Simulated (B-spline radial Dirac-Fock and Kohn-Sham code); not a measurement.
**Photoabsorption cross section of Bh⁵⁺ by shell**

System: the Bh⁵⁺ ion in the configuration [Rn] 5f14 6d2 (predicted ground configuration).

Level of theory: a relativistic central-field model (Hartree-Slater potential of the initial state, Latter tail, multipole expansion of the photon field, Dirac-Fock thresholds); an atomic code on a B-spline grid.

Computed thresholds (eV): K 168902.0, L1 33843.8, L2 32798.6, L3 24516.0, M1 9073.6, M2 8589.6, M3 6594.1, M4 5859.0, M5 5502.2, N1 2603.0, N2 2373.0, N3 1811.0, N4 1455.2, N5 1360.1, N6 891.0, N7 864.3, O1 696.9, O2 596.5, O3 444.7, O4 297.0, O5 274.6, O6 102.5, O7 98.48, P1 165.9, P2 129.9, P3 99.56, P4 60.67, P5 58.52.

```
photon energy (eV)  total (b)  K (%)  L (%)  M (%)  N (%)  O (%)  P (%)
               104  2.209e+07      –      –      –      –   96.6    3.4
               119  2.822e+07      –      –      –      –   98.2    1.8
               209  3.282e+06      –      –      –      –   88.8   11.2
               258     637200      –      –      –      –   63.1   36.9
               308     769800      –      –      –      –   78.1   21.9
               341     690500      –      –      –      –   79.5   20.5
               369     713200      –      –      –      –   82.5   17.5
               397     760500      –      –      –      –   85.4   14.6
               612  1.098e+06      –      –      –      –   94.6    5.4
              1430  2.306e+06      –      –      –   81.9   17.3    0.8
              1640  1.909e+06      –      –      –   82.7   16.5    0.8
              2750     695900      –      –      –   82.4   16.6    1.0
              7930     195600      –      –   70.6   23.3    5.6    0.5
              8370     170000      –      –   70.4   23.4    5.6    0.6
              9920     122300      –      –   73.0   21.2    5.2    0.6
             12500      68680      –      –   72.9   21.1    5.3    0.6
             35600      17550      –   72.8   19.8    5.7    1.5    0.3
             37100      15830      –   72.8   19.8    5.6    1.5    0.3
             39600      13450      –   73.0   19.6    5.6    1.5    0.3
             57100       5372      –   73.9   19.0    5.4    1.5    0.3
```

Run: 4.0 s of CPU time on 1 thread of Intel(R) Xeon(R) 6975P-C (shared host), peak memory 0.48 GiB.
